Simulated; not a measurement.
Consider the atomization: `BC(=C)O[SiH2]F` → B• + 2 C• + F• + 6 H• + O• + Si•.

Isolated molecules relaxed with PBE0-D4/def2-TZVP; ΔE leaves out vibrations. CCSD(T)/CBS adds triple-zeta CCSD(T) − MP2 to the extrapolated MP2 energy (def2 sets, frozen cores). This one scheme is used for every species, atoms too. Functionals use def2-TZVPP. No spin–orbit coupling; open shells (•) take unrestricted orbitals. Spin–orbit coupling would lower the free atoms: a little for B, C, F, O, Si. One conformer a species, not always the lowest.

Question: What is ΔE at CCSD(T)/CBS? (An estimate is asked.)

Answer: Computed: +49.18 eV.

Question: What do these levels give: PBE-D4, r2SCAN-D4, ωB97M-V, B2PLYP, PBE, PBE0, HF/def2-TZVPP, SCS-MP2/def2-TZVPP, CCSD(T)/def2-TZVPP, SCS-MP2/def2-QZVPP, MP2/CBS(def2), CCSD/CBS(def2)? (Estimate.)

Answer: Computed: PBE-D4 50.03, r2SCAN-D4 49.42, ωB97M-V 49.35, B2PLYP 48.80, PBE 49.77, PBE0 48.92, HF/def2-TZVPP 36.86, SCS-MP2/def2-TZVPP 48.66, CCSD(T)/def2-TZVPP 47.93, SCS-MP2/def2-QZVPP 49.49, MP2/CBS(def2) 50.27, CCSD/CBS(def2) 48.46 eV.

Largest T1 diagnostic among the species: 0.014.

From PBE to PBE0 (25 % exact exchange), in def2-TZVPP and without D4, ΔE moves by −0.85 eV: exact exchange takes away binding that semilocal exchange gives to molecules. The D4 term adds +0.42 eV with B3LYP and +0.22 eV with PBE0; it sums over pairs of atoms, weighted by their polarisabilities, and B3LYP, whose exchange is more repulsive, gets the larger term.

B3LYP here is the variant with VWN-RPA as its local correlation; programs differ in this.

For atomizations the MP2-based limit and the directly extrapolated one differ by several kJ/mol either way, and by 10 to 25 for some Ge, Se and Sn compounds, so smaller differences from it don't rank the levels.

Wall-clock times of runs on species here (12 atoms): PBE-D4/def2-TZVPP single point, 2.5 s; PBE0-D4/def2-TZVPP single point, 2.9 s; r2SCAN-D4/def2-TZVPP single point, 4.3 s; MP2/def2-QZVPP single point, 26 s; PBE0-D4/def2-TZVP relaxation, 33 s; CCSD(T)/def2-TZVPP single point, 3.8 min. They ran on 4 threads of Arm Neoverse V2. The hosts were shared with other jobs. The program was a development build.
